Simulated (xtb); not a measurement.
xtb input (GFN2-xTB):

```bash
xtb mol.xyz --gfn 2 --ohess tight --chrg -1 --uhf 0
```
mol.xyz:
```
4

C     -0.02826058     0.03346289     0.22925218
Cl    -1.42195100    -0.88002114    -0.07347712
Cl    -0.01394360     1.66437945    -0.12335248
Cl     1.46259234    -0.77971528    -0.09575211
```

End of the output:

```
optimized geometry written to: xtbopt.xyz

           -------------------------------------------------
          | TOTAL ENERGY              -15.996801600622 Eh   |
          | TOTAL ENTHALPY            -15.985385142140 Eh   |
          | TOTAL FREE ENERGY         -16.019520221150 Eh   |
          | GRADIENT NORM               0.000106873707 Eh/α |
          | HOMO-LUMO GAP               4.891950711937 eV   |
           -------------------------------------------------

------------------------------------------------------------------------
------------------------------------------------------------------------
 total:
 SCF:
 ANC optimizer:
 analytical hessian:
```
